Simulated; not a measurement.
Values are calculated unless marked as measured or tabulated.
Mt, 109 electrons, occupied as [Rn] 5f14 6d7 7s2 (a chosen configuration; the ground configuration is not known).

Code: a radial shooting solver on a logarithmic mesh with Libxc functionals. Model: Dirac Kohn-Sham, exchange-only B88, spin-unpolarised, spherical densities, point nucleus; open shells fill j = l - 1/2 first.

Energy parts (eV):
| part | energy |
|---|---|
| total | -1199030.43 |
| kinetic | 1693893.76 |
| electron-nucleus | -3305905.62 |
| Hartree | 431021.03 |
| exchange | -18039.61 |

Orbitals (lengths in bohr, moments of r in powers of bohr; <r^-3> diverges for s and p1/2; r(90%) holds 90 % of the orbital's charge):
orbital  occ.  eigenvalue (eV)  <r^-3>  r(90%)       <r^4>      <r>
1s1/2       2        -178947.8       -  0.0195   7.270e-08  0.01026
2s1/2       2        -35877.20       -  0.0681   8.911e-06  0.04220
2p1/2       2        -34720.08       -  0.0578   4.787e-06  0.03314
2p3/2       4        -25380.64   66670  0.0751  0.00001329  0.04605
3s1/2       2        -9524.392       -   0.166   0.0003210   0.1116
3p1/2       2        -9011.311       -   0.159   0.0002637   0.1037
3p3/2       4        -6766.136   17880   0.190   0.0005505   0.1268
3d3/2       4        -6035.533    3233   0.169   0.0003332   0.1082
3d5/2       6        -5640.872    2203   0.177   0.0004027   0.1145
4s1/2       2        -2670.034       -   0.344    0.006084   0.2399
4p1/2       2        -2430.662       -   0.343    0.005959   0.2362
4p3/2       4        -1798.239    5168   0.402     0.01126   0.2786
4d3/2       4        -1446.072   909.4   0.399     0.01079   0.2704
4d5/2       6        -1341.590   598.2   0.415     0.01261   0.2818
4f5/2       6        -878.5222   161.2   0.399     0.01060   0.2616
4f7/2       8        -848.1500   146.7   0.406     0.01140   0.2669
5s1/2       2        -667.2596       -   0.673     0.09074   0.4777
5p1/2       2        -564.0994       -   0.693      0.1013   0.4881
5p3/2       4        -387.3013    1436   0.812      0.1921   0.5732
5d3/2       4        -242.8553   225.2   0.882      0.2641   0.6110
5d5/2       6        -217.6058   144.8   0.920      0.3130   0.6374
5f5/2       6         -50.1862   27.06    1.17      0.8388   0.7688
5f7/2       8         -45.2808   24.09    1.20      0.9384   0.7885
6s1/2       2        -110.5988       -    1.41       1.753   0.9992
6p1/2       2         -75.7921       -    1.54       2.494    1.081
6p3/2       4         -42.2474   251.0    1.91       5.914    1.332
6d3/2       4          -6.0600   20.51    2.97       36.65    1.915
6d5/2       3          -3.9170   11.58    3.34       61.44    2.121
7s1/2       2          -7.2681       -    4.04       116.6    2.726

The highest occupied level is 6d5/2 at -3.917 eV. The density falls to 0.001 e/bohr^3 at r = 4.59 bohr.

The calculation behind this took 0.31 s of wall time on one thread of Arm Neoverse N1. The host was shared with other jobs.
